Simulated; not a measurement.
Reactions of CH₂ClI, SMILES `ClCI`.

Isolated molecules relaxed with PBE0-D4/def2-TZVP; ΔE leaves out vibrations. CCSD(T)/CBS adds triple-zeta CCSD(T) − MP2 to the extrapolated MP2 energy (def2 sets, frozen cores). This one scheme is used for every species, atoms too. Functionals use def2-TZVPP. No spin–orbit coupling; open shells (•) take unrestricted orbitals. Spin–orbit coupling would lower the free atoms: a little for F. def2 core potentials past Kr. For I outer-core shells are correlated without core-valence functions, so the limit isn't a true one: a few kJ/mol of doubt a bond, and 10 to 20 or more in all where bonds break to atoms. One conformer a species, not always the lowest.

```csv
reaction,B2PLYP (eV),PBE-D4 (eV),PBE0-D4 (eV),ωB97X-V (eV)
`ClCI` + F• → `Cl[CH]I`• + H–F,-1.62,-1.87,-1.62,-1.56
`ClCI` + H–F → `FCCl` + HI,0.19,0.21,0.21,0.12
`ClCI` + HI → `ICI` + HCl,-0.18,-0.16,-0.16,-0.15
`ClCI` + H–F → `FCI` + HCl,0.13,0.14,0.16,0.10
`ClCI` + `FC1O[SiH2]1` → `FC1(CCl)O[SiH2]1` + HI,-0.36,-0.35,-0.41,-0.44
```

**Question.** Give the CCSD(T)/CBS values in the same order. (Estimate.)

**Answer.** Computed: -1.65, 0.36, -0.25, 0.26, -0.36 eV.

Largest T1 diagnostic: 0.015, for `Cl[CH]I`•.

Wall times of runs on species here (2 to 10 atoms): PBE-D4/def2-TZVPP single point (10 runs), 0.2 to 3.1 s each; PBE0-D4/def2-TZVP vibrational analysis (9 runs), 1.2 to 78 s each. They ran on 2 to 4 threads of Arm Neoverse V1 or Arm Neoverse V2 (where recorded). Some hosts were shared with other jobs. The program was a development build.
